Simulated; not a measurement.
Reactions of `C[Te][SiH2]N`.

Computed with an electronic-structure code on PBE0-D4/def2-TZVP structures; ΔE is electronic, products minus reactants. CCSD(T)/CBS adds triple-zeta CCSD(T) − MP2 to the extrapolated MP2 energy (def2 sets, frozen cores). This one scheme is used for every species. Functionals use def2-TZVPP. B3LYP here is the variant with VWN-RPA as its local correlation; programs differ in this. def2 core potentials past Kr. For Ge, Te outer-core shells are correlated without core-valence functions, which leaves a few kJ/mol of doubt a bond. Scalar relativity is left out up to krypton. One conformer a species, not always the lowest.

```
                                                             reaction  CCSD/CBS(def2) (kcal/mol)  MP2/CBS(def2) (kcal/mol)  B2PLYP (kcal/mol)  B3LYP-D4 (kcal/mol)  CCSD(T)/CBS(def2) (kcal/mol)
                  `C[Te][SiH2]N` + `CC=N` → `C[Te]C(C)=N` + `N[SiH3]`                       20.1                      18.7               18.5                 18.4                          19.0
     `C[Te][SiH2]N` + `[AlH2][SiH3]` → `C[Te][AlH][SiH3]` + `N[SiH3]`                      -15.4                     -15.7              -15.9                -15.0                         -15.7
                          `C[Te][SiH2]N` + CH₄ → `C[SiH2][Te]C` + NH₃                       13.0                      13.3               13.8                 13.8                          12.8
        `C[Te][SiH2]N` + `C#[C][GeH3]` → `C#C[SiH2]N` + `C[Te][GeH3]`                       -5.9                      -5.4               -6.8                 -7.0                          -5.6
`C[Te][SiH2]N` + `C[Si](N)(Cl)Cl` → `C[Te]C` + `N[SiH2][Si](N)(Cl)Cl`                       27.7                      29.7               27.4                 26.2                          27.5
            `C[Te][SiH2]N` + `C=NC(C)F` → `C=NC(F)[SiH2]N` + `C[Te]C`                       21.3                      21.9               20.3                 19.6                          21.0
                           `C[Te][SiH2]N` + H₂ → `N[SiH2][TeH]` + CH₄                      -15.8                     -12.6              -17.0                -16.0                         -14.5
```

Largest T1 diagnostic: 0.013, for `C=NC(F)[SiH2]N`.

Wall-clock times of runs on species here (2 to 13 atoms): PBE0-D4/def2-TZVPP single point (19 runs), 0.05 to 19 s each on 2 to 4 threads, plus one NVIDIA H100 GPU for 2 of the runs; B3LYP-D4/def2-TZVPP single point (19 runs), 0.1 to 29 s each on 2 to 4 threads, plus one NVIDIA H100 GPU for 2 of the runs; CCSD(T)/def2-TZVPP single point (19 runs), 0.1 s to 16 min each on 2 to 4 threads, plus one NVIDIA H100 GPU for 2 of the runs; PBE0-D4/def2-TZVP vibrational analysis (15 runs), 0.15 s to 3.5 min each on 2 to 4 threads. They ran on various AMD EPYC, Arm Neoverse and Intel Xeon processors (where recorded). Some hosts and some GPUs were shared, so the times are rough. The program was a development build.
